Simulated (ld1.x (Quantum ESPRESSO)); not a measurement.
**technetium: PAW pseudisation with PBE, scalar-relativistic reference atom.**

technetium (Tc), PAW, made with ld1.x (Quantum ESPRESSO) 7.5 (PBE, scalar-relativistic). Core [Kr], reference 4d5.5 5s1.5 5p0. Waves: 5s (bound): rcut 2.40, rcutus 2.70 bohr; 5s channel at 4 Ry: rcut 2.40, rcutus 2.70 bohr; 5p (bound, empty): rcut 3.15, rcutus 4.00 bohr; 5p channel at 2.7 Ry: rcut 3.15, rcutus 4.00 bohr; 4d (bound): rcut 1.55, rcutus 1.75 bohr; 4d channel at 0.2 Ry: rcut 1.55, rcutus 1.75 bohr. Local part: all-electron potential smoothed inside 1.45 bohr (lloc = -2). Core correction: Bessel-smoothed model core, default radius (core density twice the valence density). Augmentation charge: PSQ, inside the norm-conserving radii.

Question: Does the generator finish with these settings?

Answer: Yes, a potential is produced and its reference levels are reproduced.

Question: Estimate the cutoffs (Ry, on a coarse ladder) from which the occupation-weighted sum of valence levels, in a spherical-Bessel basis at the reference potential, stays within 10 and 1 mRy of its value at 400 Ry.

Answer: 35 Ry and 55 Ry.

Question: Does the potential have ghost states?

Answer: Ghost state, extra bound levels that the all-electron valence spectrum of the same l lacks: s at -49.5 eV. A true bound ghost makes a file unfit for plane-wave use.

Question: Is the overlap operator S = 1 + Σ q|β⟩⟨β| positive definite (Bessel basis up to 400 Ry)?

Answer: Yes: its lowest eigenvalue is 0.16 (p channel).

Question: Which valence shell sets the plane-wave cutoff?

Answer: 4d: its level needs 35 Ry to come within 1 mRy, against 6 Ry for 5s.

Question: Tests: 4d5 5s2 5p0; 4d5 5s1 5p0; 4d5 5s0 5p0; 4d6 5s0 5p0; 4d5 5s1 5p1; 4d3 5s0 5p0; 4d6 5s1 5p0. Which has the largest error in its energy relative to the reference configuration, and how large is it?

Answer: 4d3 5s0 5p0, with -1152 meV (all-electron minus pseudo) on +94.38 eV.

Cost: the calculation behind this took 2 s of wall time on one thread (processor not recorded).
